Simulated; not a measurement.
Reaction (ligand exchange at the Si–O bond): `C[SiH2]O[SiH2]N` + `N[SiH](N)Cl` → `N[SiH2]N[SiH](N)Cl` + `C[SiH2]O`

Computed with an electronic-structure code on PBE0-D4/def2-TZVP structures; ΔE is electronic, products minus reactants. CCSD(T)/CBS adds triple-zeta CCSD(T) − MP2 to the extrapolated MP2 energy (def2 sets, frozen cores). This one scheme is used for every species. DFT in def2-TZVPP. One conformer a species, not always the lowest.

`C[SiH2]O[SiH2]N`:

Cartesian coordinates in Å:
```
C -2.090 -0.050 1.718
Si -0.326 -0.113 1.140
O -0.287 0.044 -0.490
Si 0.711 0.406 -1.739
N 2.251 -0.325 -1.702
H -2.141 -0.166 2.804
H -2.676 -0.851 1.262
H -2.551 0.905 1.455
H 0.298 -1.409 1.527
H 0.467 0.983 1.768
H 0.006 -0.055 -2.956
H 0.944 1.872 -1.737
H 3.010 0.066 -1.171
H 2.384 -1.307 -1.880
```

`N[SiH](N)Cl`:

Z-matrix (Å, degrees):
```
Si
N 1 1.697
Cl 1 2.073 2 116.7
N 1 1.699 2 107.9 3 116.3
H 1 1.482 2 105.8 3 -115.6
H 2 1.007 1 120.2 3 82.6
H 2 1.008 1 120.5 3 -65.1
H 4 1.005 1 121.2 2 -154.5
H 4 1.006 1 120.9 2 52.5
```

`N[SiH2]N[SiH](N)Cl`:

```xyz
14

N    -1.968    0.154    0.137
Si   -0.950   -1.237    0.028
N     0.545   -0.823   -0.722
Si    1.651    0.396   -0.251
N     0.874    1.313    0.939
Cl    2.193    1.409   -1.985
H    -2.335    0.565   -0.709
H    -2.663    0.173    0.868
H    -1.491   -2.344   -0.811
H    -0.809   -1.700    1.431
H     0.744   -1.299   -1.589
H     2.946   -0.079    0.281
H     1.371    1.950    1.537
H    -0.110    1.522    0.847
```

`C[SiH2]O`:

Cartesian coordinates in Å:
```
C 0.539 -0.932 -0.466
Si -0.309 0.688 -0.107
O -1.135 0.669 1.324
H 1.034 -0.891 -1.441
H -0.180 -1.754 -0.484
H 1.301 -1.160 0.284
H -1.336 0.979 -1.137
H 0.711 1.777 -0.105
H -0.624 0.625 2.132
```

```
          level  ΔE (eV)
         PBE-D4     0.48
      r2SCAN-D4     0.56
        PBE0-D4     0.51
         B2PLYP     0.61
CCSD/def2-TZVPP     0.58
  HF/def2-QZVPP     0.77
   HF/CBS(def2)     0.77
  MP2/CBS(def2)     0.55
```

Q: What does CCSD(T)/CBS give? (Estimate.)

A: the program gave: +0.56 eV. The listed levels differ from it by -0.08, 0.00, -0.05, 0.05, 0.02, 0.21, 0.21, -0.01 eV.

Largest T1 diagnostic among the species: 0.011.

In def2-TZVPP, CCSD(T) changes the Hartree–Fock value by −0.20 eV (the triples alone add −0.03 eV) and MP2 changes it by −0.21 eV. The D4 term adds −0.08 eV with B3LYP and −0.04 eV with PBE0; it sums over pairs of atoms, weighted by their polarisabilities, and B3LYP, whose exchange is more repulsive, gets the larger term.

B3LYP here is the variant with VWN-RPA as its local correlation; programs differ in this.

CCSD(T)/CBS has its own doubt, a few kJ/mol and more with outer-core shells, so smaller differences from it don't rank the levels.

Wall times of runs on species here (9 to 14 atoms): PBE0-D4/def2-TZVPP single point (4 runs), 2.6 to 5.5 s each on 2 to 4 threads, plus one NVIDIA H100 GPU for one of the runs; PBE-D4/def2-TZVPP single point (4 runs), 2.8 to 4.2 s each on 2 to 4 threads, plus one NVIDIA H100 GPU for one of the runs; CCSD(T)/def2-QZVPP single point, 12 s on one NVIDIA H100 GPU, with 2 threads; MP2/def2-QZVPP single point (3 runs), 7.5 to 30 s each on 2 to 4 threads, plus one NVIDIA H100 GPU for one of the runs; CCSD(T)/def2-TZVPP single point (4 runs), 12 s to 12 min each on 2 to 4 threads, plus one NVIDIA H100 GPU for one of the runs; PBE0-D4/def2-TZVP vibrational analysis (2 runs), 2.1 to 2.4 min each on 2 threads. They ran on AMD EPYC 7R13 or Arm Neoverse V2 (where recorded). Some hosts and some GPUs were shared with other jobs. The program was a development build.
